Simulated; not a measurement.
Species: Si4+. Configuration: [Ne].

Method: non-relativistic Kohn-Sham, exchange-only B88, spin-unpolarised, spherical densities, point nucleus; computed with a radial shooting solver on a logarithmic mesh with Libxc functionals.

Energy parts (Ry):
part                   energy
total              -570.31532
kinetic             570.31532
electron-nucleus  -1320.86580
Hartree             218.54103
exchange            -38.30586

Orbitals (lengths in bohr, moments of r in powers of bohr; r(max) is where P^2 peaks):
orbital,occ.,eigenvalue (Ry),r(max)
1s,2,-134.9573,0.07296
2s,2,-13.97932,0.4550
2p,6,-10.82163,0.3861
3s,0,-3.64287,1.561

The highest occupied level is 2p at -147.24 eV. Summed over all electrons, <r^2> = 2.931 bohr^2, which gives a Langevin (diamagnetic) susceptibility term of -2.32 x 10^-6 cm^3/mol. Virial ratio -V/T = 2.00000. For comparison, the ionisation energy in NIST's Atomic Spectra Database is 166.77 eV (measured). In exact Kohn-Sham theory the highest level is minus the ionisation energy, but local and semilocal functionals leave it too shallow, through self-interaction and a potential that decays too fast; potentials with the right tail come closer. The electron density at the nucleus is 1763 e/bohr^3. The density falls to 0.001 e/bohr^3 at r = 1.80 bohr.

Timing: the calculation behind this took 0.03 s of wall time on one thread (processor not recorded).
